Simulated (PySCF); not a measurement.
Species: C3H8BN.
SMILES: `C#C[BH2-][NH2+]C`

A PySCF run (density fitting, gas phase, GFN2-xTB geometry) gave HOMO -5.60 eV, LUMO -0.48 eV, dipole 5.46 D.

Question: Which of these levels was it?
A. PBE0/pcSseg-1
B. PBE0/def2-SVPD
C. CAM-B3LYP/STO-3G
D. BP86/pcseg-1

Answer: D. It is BP86/pcseg-1. All candidates on this geometry:

```json
{"level and settings": "BP86/pcseg-1, start guess vsap", "kind": "GGA", "basis functions": "110", "SCF cycles": "15", "E (Eh)": "-198.6378", "HOMO (eV)": "-5.60", "LUMO (eV)": "-0.48", "dipole (D)": "5.46"}
{"level and settings": "PBE0/def2-SVPD", "kind": "global hybrid", "basis functions": "164", "SCF cycles": "14", "E (Eh)": "-198.2986", "HOMO (eV)": "-6.81", "LUMO (eV)": "-0.09", "dipole (D)": "5.23"}
{"level and settings": "PBE0/pcSseg-1", "kind": "global hybrid", "basis functions": "125", "SCF cycles": "14", "E (Eh)": "-198.4090", "HOMO (eV)": "-6.75", "LUMO (eV)": "0.36", "dipole (D)": "5.46"}
{"level and settings": "CAM-B3LYP/STO-3G", "kind": "range-separated hybrid", "basis functions": "33", "SCF cycles": "11", "E (Eh)": "-196.0929", "HOMO (eV)": "-5.69", "LUMO (eV)": "7.31", "dipole (D)": "6.06"}
```

The nearest other candidate, by the summed differences of HOMO and LUMO, is PBE0/def2-SVPD: its HOMO differs by -1.21 eV and its LUMO by +0.39 eV. Cycle counts include a coarse-grid stage where the run had one.

The values belong to the conformer `[CH:1]#[C:2][BH2-:3][NH2+:4][CH3:5]`: C2–B3–N4–C5 66°.

Timing: 4 timed runs behind this (inputs of 13 atoms) took 2.9 to 13 s of wall time each, on one thread of Arm Neoverse V1. For example: CAM-B3LYP/STO-3G NMR shielding, 2.9 s; PBE0/pcSseg-1 NMR shielding, 9.2 s; TDDFT PBE0/def2-SVPD, 13 s. The times give a sense of scale, and aren't a controlled comparison. The hosts were shared with other jobs, which can slow a run.
